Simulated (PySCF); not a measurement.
## 29Si chemical shifts

PySCF 2.14.0 with density-fitted response routines calculation with coordinates at the GFN2-xTB level and shieldings: GIAO PBE0/pcSseg-1; a single conformation, non-relativistic, gas phase, rapidly exchanging positions averaged.

Shieldings were converted by a linear fit to measured shifts: 29Si (scatter 8.9 ppm rms, 25.8 ppm with the 6 outliers that the fit left out vs TMS, solution or neat liquid). A few per cent of atoms miss by over 2 rms, more outside the fitted compound classes.

(1) Give the 29Si shifts of `[SiH3]O[SiH2]O[SiH2]P`, `C=CC[Si@H](Cl)/C(F)=C/[SiH3]`, `CC(C)[C@@H]1C[SiH2]O[Si@@H]1Cl`, `C=C[SiH2]n1ccc(F)c1`.

(2) Match the shifts -19.4, -31.1, -40.0, -64.4, -78.4 ppm to `Cc1nn(C)nc1[SiH3]`, `C[C@@H]1[SiH2]SC[C@H]1F`, `F[C@@H]1S[C@@H]1CC[SiH3]`, `N#C[C@H]1CC[SiH2]/C1=C/F`, `COC(=O)[Si@H](OC=O)SC`.

Results:

(1) 
```
                                                           compound                                               environment  δ (ppm)
                          [SiH3:1][O:2][SiH2:3][O:4][SiH2:5][PH2:6]                          Si5: silicon bonded to O, P, 2 H    -22.8
                          [SiH3:1][O:2][SiH2:3][O:4][SiH2:5][PH2:6]                             Si1: silicon bonded to O, 3 H    -41.8
                          [SiH3:1][O:2][SiH2:3][O:4][SiH2:5][PH2:6]                           Si3: silicon bonded to 2 O, 2 H    -44.1
 [CH2:1]=[CH:2][CH2:3][Si@H:4]([Cl:5])/[C:6]([F:7])=[CH:8]/[SiH3:9]                         Si4: silicon bonded to 2 C, Cl, H    -15.2
 [CH2:1]=[CH:2][CH2:3][Si@H:4]([Cl:5])/[C:6]([F:7])=[CH:8]/[SiH3:9]                             Si9: silicon bonded to C, 3 H    -82.2
[CH3:1][CH:2]([CH3:3])[C@@H:4]1[CH2:5][SiH2:6][O:7][Si@@H:8]1[Cl:9]  Si8: silicon bonded to C, Cl, O, H, in a 5-membered ring      0.9
[CH3:1][CH:2]([CH3:3])[C@@H:4]1[CH2:5][SiH2:6][O:7][Si@@H:8]1[Cl:9]    Si6: silicon bonded to C, O, 2 H, in a 5-membered ring     -9.6
                                                C=C[SiH2]n1ccc(F)c1                               silicon bonded to C, N, 2 H    -33.1
```

(2) -19.4: C[C@@H]1[SiH2]SC[C@H]1F (silicon bonded to C, S, 2 H, in a 5-membered ring); -31.1: COC(=O)[Si@H](OC=O)SC (silicon bonded to C, O, S, H); -40.0: N#C[C@H]1CC[SiH2]/C1=C/F (silicon bonded to 2 C, 2 H, in a 5-membered ring); -64.4: F[C@@H]1S[C@@H]1CC[SiH3] (silicon bonded to C, 3 H); -78.4: Cc1nn(C)nc1[SiH3] (silicon bonded to C, 3 H).

Time and hardware: 9 timed runs behind this (PBE0/pcSseg-1 NMR shielding; inputs of 15 to 22 atoms) needed 31 s to 2.8 min of wall time each (median 56 s), on one thread of various Arm Neoverse and Intel Xeon processors (where recorded). Some hosts were shared, so the times are rough.
